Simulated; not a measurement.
Program: an electronic-structure code.

The input (input.yaml):

```yaml
crystal:
  lattice:
    - [5.727565, 0.0, 0.0]
    - [4.295674, 7.440325, 0.0]
    - [0.0, 0.0, 15.676537]
  atoms:
    - { symbol: Al, position: [0.1666667, 0.1111111, 0.0637896] }
    - { symbol: Al, position: [0.6666667, 0.1111111, 0.0637896] }
    - { symbol: Al, position: [0.1666667, 0.4444444, 0.0637896] }
    - { symbol: Al, position: [0.6666667, 0.4444444, 0.0637896] }
    - { symbol: Al, position: [0.1666667, 0.7777778, 0.0637896] }
    - { symbol: Al, position: [0.6666667, 0.7777778, 0.0637896] }
    - { symbol: Al, position: [-0.16608279, 0.22166306, 0.21365289] }
    - { symbol: Al, position: [0.33345715, 0.2218417, 0.2138315] }
    - { symbol: Al, position: [-0.16685161, 0.5557681, 0.21394443] }
    - { symbol: Al, position: [0.33335351, 0.55568199, 0.21400564] }
    - { symbol: Al, position: [-0.16607412, 0.88831507, 0.21417978] }
    - { symbol: Al, position: [0.33349462, 0.8885841, 0.21411264] }
    - { symbol: Al, position: [-7.708e-05, 0.00065405, 0.36450159] }
    - { symbol: Al, position: [0.49970765, 0.0002352, 0.36424263] }
    - { symbol: Al, position: [-0.00101024, 0.3336957, 0.36343588] }
    - { symbol: Al, position: [0.50058738, 0.3337327, 0.36347118] }
    - { symbol: Al, position: [-0.00033324, 0.66753318, 0.36471531] }
    - { symbol: Al, position: [0.49959636, 0.66715611, 0.36459482] }
    - { symbol: Cl, position: [0.31403224, 0.24251107, 0.58970358] }
    - { symbol: H, position: [0.30657679, 0.25947353, 0.5061283] }
basis:
  ecutwfc: 420.0
kpoints:
  mp_grid: { grid: [3, 2, 1] }
hamiltonian:
  xc: pbe
  dispersion: d3bj
scf:
  occupations: { method: gaussian, width: 0.15 }
  lower_state_search: "off"
  max_iter: 79
neb:
  images: 2
  f_tol: 0.05
  max_iterations: 8
  order_check: false
  constraints: [{ sites: [0, 1, 2, 3, 4, 5] }]
  final_atoms:
    - { symbol: Al, position: [0.16666666, 0.11111111, 0.0637896] }
    - { symbol: Al, position: [0.66666665, 0.11111111, 0.0637896] }
    - { symbol: Al, position: [0.16666664, 0.44444445, 0.0637896] }
    - { symbol: Al, position: [0.66666663, 0.44444445, 0.0637896] }
    - { symbol: Al, position: [0.16666662, 0.77777779, 0.0637896] }
    - { symbol: Al, position: [0.66666661, 0.77777779, 0.0637896] }
    - { symbol: Al, position: [-0.1682506, 0.22270977, 0.2156334] }
    - { symbol: Al, position: [0.33392254, 0.22118317, 0.21346197] }
    - { symbol: Al, position: [-0.16845391, 0.55756333, 0.21339452] }
    - { symbol: Al, position: [0.33210884, 0.55817609, 0.21442809] }
    - { symbol: Al, position: [-0.17498467, 0.8912787, 0.21727502] }
    - { symbol: Al, position: [0.33396314, 0.89097402, 0.21637225] }
    - { symbol: Al, position: [-0.01874185, 0.00320987, 0.36598239] }
    - { symbol: Al, position: [0.5130404, -0.01424365, 0.41267594] }
    - { symbol: Al, position: [0.0295482, 0.30024697, 0.36698794] }
    - { symbol: Al, position: [0.49450289, 0.3354984, 0.36906047] }
    - { symbol: Al, position: [0.00262586, 0.67746436, 0.36861864] }
    - { symbol: Al, position: [0.49161216, 0.67089878, 0.37047954] }
    - { symbol: Cl, position: [0.49344029, -0.00013404, 0.55102557] }
    - { symbol: H, position: [-0.1421872, 0.53746846, 0.33532591] }
  n_images: 5
```

Launched with:

```bash
$ dft run input.yaml --threads 1 --pin off --max-ram 3072MiB --backend cpu --events-out ev --progress --plain --runs-dir out
```

Task: What does the program answer?

Result: The input was rejected before any iteration.

```
Error: YAML parse error: error: line 65 column 3: unknown field `n_images`, expected one of images, spring, climbing, order_check, relax_end_points, f_tol, exx_force_gate, max_iterations, max_displacement, density_extrapolation, optimiser, initial_path, freeze_fraction, magnetization_jump, magnetization_bend, levels_near_fermi, parallel_images, constraints, final_atoms
  --> <input>:65:3
   |
63 |     - { symbol: Cl, position: [0.49344029, -0.00013404, 0.55102557]…
64 |     - { symbol: H, position: [-0.1421872, 0.53746846, 0.33532591] }
65 |   n_images: 5
   |   ^ unknown field `n_images`, expected one of images, spring, climbing, order_check, relax_end_points, f_tol, exx_force_gate, max_iterations, max_displacement, density_extrapolation, optimiser, initial_path, freeze_fraction, magnetization_jump, magnetization_bend, levels_near_fermi, parallel_images, constraints, final_atoms
66 | checkpoint: { write: ck, compress: false, write_wavefunctions: fals…
```

The PBE-D3(BJ) path search behind this (20 atoms in its input) lasted 0.02 s of wall time on one thread of Arm Neoverse V2. The host was shared with other jobs. The program was a development build.
